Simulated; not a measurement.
Input (CAM-B3LYP/def2-TZVPD):

Input:
```yaml
crystal:
  periodic: [false, false, false]
  atoms:
    - {symbol: C, position_ang: [2.49855111, -0.12665571, 0.02270196]}
    - {symbol: C, position_ang: [1.09907572, -0.61661306, -0.18179739]}
    - {symbol: C, position_ang: [-0.02930026, 0.09412006, -0.21202849]}
    - {symbol: C, position_ang: [-0.11505672, 1.58420282, -0.04351778]}
    - {symbol: C, position_ang: [-1.36187686, -0.59296469, -0.41934501]}
    - {symbol: C, position_ang: [-2.25086440, -0.54685512, 0.77485100]}
    - {symbol: H, position_ang: [2.95123112, -0.60243532, 0.89790403]}
    - {symbol: H, position_ang: [3.12882261, -0.38650374, -0.83320204]}
    - {symbol: H, position_ang: [2.55740708, 0.95117868, 0.16305033]}
    - {symbol: H, position_ang: [1.00987147, -1.69119266, -0.32256351]}
    - {symbol: H, position_ang: [-0.54652198, 2.04330539, -0.93881761]}
    - {symbol: H, position_ang: [0.84956343, 2.05075980, 0.14161827]}
    - {symbol: H, position_ang: [-0.78144689, 1.83669425, 0.78571866]}
    - {symbol: H, position_ang: [-1.87958988, -0.14127663, -1.27444090]}
    - {symbol: H, position_ang: [-1.17559302, -1.63911734, -0.70621401]}
    - {symbol: H, position_ang: [-1.82964842, -0.62678506, 1.76827668]}
    - {symbol: H, position_ang: [-3.32726711, -0.56603313, 0.67348442]}
basis:
  gaussian:
    orbitals: def2-TZVPD
hamiltonian:
  xc: {name: CAM-B3LYP}
magnetization: {spin_polarized: true, initial_magnetization: 1}
output: {forces: true}
```

Output:

```
Functional definition: CAM-B3LYP
integrals: 0.37 GiB planned
1605 factors; their error is unknown
integrals: 0.41 GiB planned
791 factors; integrals over basis functions are off by at most 4.0e-6 eV
0.48 GiB of the device are held for the grids
2.34 GiB of device memory are held for the factors and their scratch space
mean field: 2.90 GiB planned
mean field evaluation 1: about -6388.6440 eV, gradient 4.5e1 eV
mean field evaluation 2: about -6390.8547 eV, gradient 3.8e1 eV
mean field evaluation 4: about -6398.0427 eV, gradient 2.2e0 eV
mean field evaluation 8: about -6398.0648 eV, gradient 6.6e-2 eV
mean field evaluation 16: about -6398.0148 eV, gradient 1.2e-3 eV
mean field -6398.01483171 eV, -235.1227083350 hartree, gradient 3.2e-5 eV, S^2 0.754332; 0 other end points of the search recorded, 0 dependent functions left out
the calculation of the forces begins
reference -6398.01500183 eV, -235.1227145868 hartree; 24, 23 occupied and 297, 298 virtual orbitals, 1605 factors
Total energy: -6398.01500183 eV, -235.1227145868 hartree
Atom 0 at     2.498551    -0.126656     0.022702 Å, force    -0.010896    -0.013805    -0.004987 eV/Å
Atom 1 at     1.099076    -0.616613    -0.181797 Å, force    -0.193548     0.163229    -0.003927 eV/Å
Atom 2 at    -0.029300     0.094120    -0.212028 Å, force     0.163343    -0.125637     0.013072 eV/Å
Atom 3 at    -0.115057     1.584203    -0.043518 Å, force    -0.011291    -0.041857    -0.011889 eV/Å
Atom 4 at    -1.361877    -0.592965    -0.419345 Å, force     0.033348     0.013727     0.018143 eV/Å
Atom 5 at    -2.250864    -0.546855     0.774851 Å, force     0.040188    -0.010618    -0.055333 eV/Å
Atom 6 at     2.951231    -0.602435     0.897904 Å, force    -0.027814     0.020630    -0.037591 eV/Å
Atom 7 at     3.128823    -0.386504    -0.833202 Å, force    -0.035228     0.011620     0.034949 eV/Å
Atom 8 at     2.557407     0.951179     0.163050 Å, force     0.001853    -0.036824    -0.004441 eV/Å
Atom 9 at     1.009871    -1.691193    -0.322564 Å, force    -0.004783     0.025853     0.001614 eV/Å
Atom 10 at    -0.546522     2.043305    -0.938818 Å, force     0.021184    -0.022994     0.030803 eV/Å
Atom 11 at     0.849563     2.050760     0.141618 Å, force    -0.029632    -0.011143    -0.004492 eV/Å
Atom 12 at    -0.781447     1.836694     0.785719 Å, force     0.030275    -0.010737    -0.026937 eV/Å
Atom 13 at    -1.879590    -0.141277    -1.274441 Å, force     0.026465    -0.013833     0.039562 eV/Å
Atom 14 at    -1.175593    -1.639117    -0.706214 Å, force    -0.015592     0.054087     0.027113 eV/Å
Atom 15 at    -1.829648    -0.626785     1.768277 Å, force    -0.007345     0.001911    -0.011828 eV/Å
Atom 16 at    -3.327267    -0.566033     0.673484 Å, force     0.019471    -0.003609    -0.003833 eV/Å
Dipole moment:     0.028210     0.020304    -0.034783 e Å
```

It need not be the lowest isomer of its formula.
